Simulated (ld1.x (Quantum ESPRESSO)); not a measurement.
PBE PAW dataset for Bi (Z = 83), non-relativistic all-electron reference.

bismuth, PAW, made with ld1.x (Quantum ESPRESSO) 7.5 (PBE, non-relativistic). Core [Xe] 4f14, reference 5d10 6s1 6p4. Waves: 6s (bound): rcut 2.25, rcutus 2.50 bohr; 6s channel at 0.85 Ry: rcut 2.25, rcutus 2.50 bohr; 6p (bound): rcut 1.80, rcutus 2.45 bohr; 6p channel at 1.65 Ry: rcut 1.80, rcutus 2.45 bohr; 5d (bound): rcut 0.90, rcutus 1.20 bohr; 5d channel at 0.45 Ry: rcut 0.90, rcutus 1.20 bohr; 5f channel at -0.05 Ry: rcut 2.00, rcutus 2.50 bohr; 5f channel at 2.05 Ry: rcut 2.00, rcutus 2.50 bohr. Local part: all-electron potential smoothed inside 1.15 bohr (lloc = -1). Core correction: a·sin(br)/r model core, default radius (ld1.x builds one for every PAW set, though the input has nlcc=.false.). Augmentation charge: BESSEL, radius 0.80 bohr.

All-electron outer shells of the reference configuration (PBE, non-relativistic, ld1.x):

| shell | level (eV) | outermost node (bohr) | outermost maximum (bohr) |
| --- | --- | --- | --- |
| 5s | -126.71 | 0.49 | 0.86 |
| 5p | -90.79 | 0.50 | 0.90 |
| 5d | -32.05 | 0.51 | 1.03 |
| 6s | -12.00 | 1.10 | 2.10 |
| 6p | -5.23 | 1.19 | 2.51 |

(1) Does this generation succeed?

Results:

(1) No. ld1.x (Quantum ESPRESSO) 7.5 stopped with "new_paw_hamiltonian: negative rho": the spherical valence density built from the smooth waves and the augmentation charge turned negative at some radius.

The run behind this lasted 0.13 s of wall time on one thread (processor not recorded).
